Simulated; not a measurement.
Question: Ra+, 87 electrons, occupied as [Rn] 7s1. Method: Dirac Kohn-Sham, Slater X-alpha with alpha = 0.745, spin-unpolarised, spherical densities, point nucleus; computed with a radial shooting solver on a logarithmic mesh with Libxc functionals. Some entries of the table are withheld. Estimate them.

orbital,occ.,eigenvalue (eV),<r^2> (bohr^2),r(max) (bohr)
1s1/2,2,-104064.9,0.0002959,0.008772
2s1/2,2,-19126.96,0.004390,0.05186
2p1/2,2,-18423.67,0.003052,0.03740
2p3/2,4,-15342.32,0.004222,0.04584
3s1/2,2,-4752.215,0.02839,0.1461
3p1/2,2,-4432.066,0.02561,0.1355
3p3/2,4,-3730.145,0.03180,0.1524
3d3/2,4,-3213.503,0.02399,0.1176
3d5/2,6,-3067.758,0.02565,0.1221
4s1/2,2,-1171.326,(1),0.3261
4p1/2,2,-1028.962,0.1336,0.3225
4p3/2,4,-849.8067,0.1625,0.3558
4d3/2,4,-620.1913,0.1641,0.3444
4d5/2,6,-586.8611,0.1735,0.3542
4f5/2,6,-285.6795,0.1736,0.3048
4f7/2,8,-277.3608,0.1786,0.3091
5s1/2,2,-248.7409,0.5962,0.6877
5p1/2,2,(2),0.6582,0.7117
5p3/2,4,(3),0.8058,0.7847
5d3/2,4,-78.7198,1.082,0.8648
5d5/2,6,-73.0728,1.152,0.8902
6s1/2,2,-40.6165,3.102,1.511
6p1/2,2,-26.4180,4.047,1.675
6p3/2,4,-20.5725,5.202,1.883
7s1/2,1,-7.4858,20.40,3.799

Answer: 
(1) 4s1/2 <r^2> (bohr^2): 0.1332
(2) 5p1/2 eigenvalue (eV): -195.5665
(3) 5p3/2 eigenvalue (eV): -155.8883

The calculation behind this took 0.15 s of wall time on one thread (processor not recorded).
